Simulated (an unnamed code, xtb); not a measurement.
One start relaxed at several levels (xtb for GFN2-xTB, else the unnamed code in def2-TZVP; the unnamed code runs restricted): H6O3Si2 (intended: SMILES O[Si](O)(O)[SiH3]), torsions set: H6-O1-Si2-Si5 = -60 deg, Si5-Si2-O3-H7 = 180 deg, Si5-Si2-O4-H8 = 60 deg.

```xyz
11

O      1.8032     0.8788     0.3659
Si     0.4706     0.1004    -0.3851
O     -0.2433     1.1694    -1.5232
O      1.0152    -1.3162    -1.1883
Si    -1.0379    -0.4520     1.1693
H      1.4141     1.6783     0.8022
H      0.4785     1.3663    -2.1720
H      0.1996    -1.7070    -1.5919
H     -0.4208    -1.3628     2.1448
H     -1.5007     0.7640     1.8541
H     -2.1784    -1.1192     0.5243
```
Charge 0, spin multiplicity 1.

Bonds are judged by distance (1.2 times the sum of covalent radii, 1.32 for bridging hydrogen, 1.5 where pieces are held stiffly; atoms across a flat four-ring of two O, N, S or halogen bridges, and doubly bridged s-block atoms, are not joined).

```json
[
 {"level": "GFN2-xTB", "first stationary point": "very flat minimum (lowest mode 19 cm⁻¹; its symmetry is not resolved)", "lowering from it (kcal/mol)": "0.0", "final structure": "same bonds", "point group": "Cs", "O–Si bonds (Å)": "1.630 to 1.639", "Si–Si bonds (Å)": "2.282", "O–H bonds (Å)": "0.951 to 0.955", "lowest mode (cm⁻¹)": "19", "rough cost (core-s, shared machine)": "-"},
 {"level": "PBE", "first stationary point": "minimum", "lowering from it (kcal/mol)": "0.0", "final structure": "same bonds", "point group": "Cs", "O–Si bonds (Å)": "1.658 to 1.662", "Si–Si bonds (Å)": "2.351", "O–H bonds (Å)": "0.969 to 0.972", "lowest mode (cm⁻¹)": "79", "rough cost (core-s, shared machine)": "400"},
 {"level": "PBE0", "first stationary point": "minimum", "lowering from it (kcal/mol)": "0.0", "final structure": "same bonds", "point group": "Cs", "O–Si bonds (Å)": "(withheld)", "Si–Si bonds (Å)": "(withheld)", "O–H bonds (Å)": "(withheld)", "lowest mode (cm⁻¹)": "80", "rough cost (core-s, shared machine)": "800"}
]
```

Estimate the withheld PBE0 entries.


- PBE0, O–Si bonds (Å): 1.639 to 1.643
- PBE0, Si–Si bonds (Å): 2.343
- PBE0, O–H bonds (Å): 0.958 to 0.961

GFN2-xTB: Another start of this set ends 2.71 kcal/mol lower at this level (same bonds; that end against this one: another conformation, H–O–Si–Si torsions 62/86/158° against 57/180°; C1).
PBE: Another start of this set ends 0.89 kcal/mol lower at this level (same bonds; that end against this one: another conformation, H–O–Si–Si torsions 55/94/166° against 60/180°; C1).
PBE0: Another start of this set ends 1.05 kcal/mol lower at this level (same bonds; that end against this one: another conformation, H–O–Si–Si torsions 56/96/165° against 60/180°; C1).
